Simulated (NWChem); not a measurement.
```csv
,SMILES,formula,geometry optimised at
A,FB(Br)Br,BBr2F,PBE0/def2-SVP
B,[Br][In]([Br])[F],InBr2F,PBE0/def2-SVP
C,O[Si](F)(F)F,SiHOF3,PBE0/def2-SVP
D,[F][Bi]([Br])[Br],BiBr2F,PBE0/def2-SVP
```

Q: Rank by static isotropic polarisability, lowest first, as NWChem gives it at B3LYP/def2-SVPD; def2 core potentials past Kr. Flexible species stand in one conformer each, which need not be the lowest.

A: C (27.3 bohr³), A (57.1 bohr³), B (80.0 bohr³), D (92.5 bohr³)
